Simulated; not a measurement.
**A series of barriers**

Ligand exchange through a proton shuttle: in every member these bonds form or tighten: H–H, H–N, N–Si; these break or loosen: H–N, H–N, H–Si. Only the spectator groups change.

Gas-phase electronic energies, without zero-point energy, by CCSD(T) at an estimated basis limit (MP2 extrapolated from triple and quadruple zeta, plus CCSD(T) − MP2 in triple zeta); the program, def2-TZVPP and QZVPP, frozen cores, on PBE0-D4/def2-TZVP structures. Extrapolation: Hartree–Fock as exp(−7.88 √X), correlation as X^−2.97. All energies, in kJ/mol, count from the separated reactants, without counterpoise correction; the start and end structures are the complexes reached by relaxing down from the saddle, and deeper ones may exist. Brackets give SMILES, or, where every atom is bracketed, only which atoms are joined. Steps whose reference was doubtful or whose search ended elsewhere are left out.

| reactants | products | start structure | saddle | end structure | saddle by PBE-D4/TZ |
| --- | --- | --- | --- | --- | --- |
| SiH₂Cl₂ ([Cl][SiH2][Cl]) + NH₃ + NH₃ | SiNH₃Cl₂ ([NH2][SiH]([Cl])[Cl]) + NH₃ + H₂ | -52.9 | 69.9 | -78.0 | 27.4 |
| SiH₃Cl ([SiH3][Cl]) + NH₃ + NH₃ | SiNH₄Cl ([NH2][SiH2][Cl]) + NH₃ + H₂ | -50.9 | 90.6 | -69.5 | 49.2 |
| Si₂H₆ ([SiH3][SiH3]) + NH₃ + NH₃ | Si₂NH₇ ([NH2][SiH2][SiH3]) + NH₃ + H₂ | -33.0 | ? | -31.9 | 109.1 |
| CH₆Si ([CH3][SiH3]) + NH₃ + NH₃ | CH₇NSi ([CH3][SiH2][NH2]) + NH₃ + H₂ | -26.1 | 147.7 | -45.2 | 96.6 |

Q: What is the height of the saddle for Si₂H₆ ([SiH3][SiH3]) + NH₃ + NH₃? (To be estimated.)

A: Computed: 167.4 kJ/mol relative to the separated reactants, the highest of the series; above its start structure the barrier is 167.4 − (-33.0) ≈ 200.4 kJ/mol.

Q: How do the PBE-D4 saddles lie against the coupled-cluster estimate?

A: All lower, by 41.4 to 58.3 kJ/mol.

No T1 diagnostic of these runs exceeds 0.013.

For scale, one of the runs: CCSD(T)/def2-TZVPP, 314 basis functions, launched by `dft run in.yaml --threads 8 --pin off --events-out ev --progress --plain --max-ram 19148MiB`. The run took 2 min on 8 CPU threads of an AMD EPYC 7R43 (shared host), with 12 GiB of host memory at its peak.
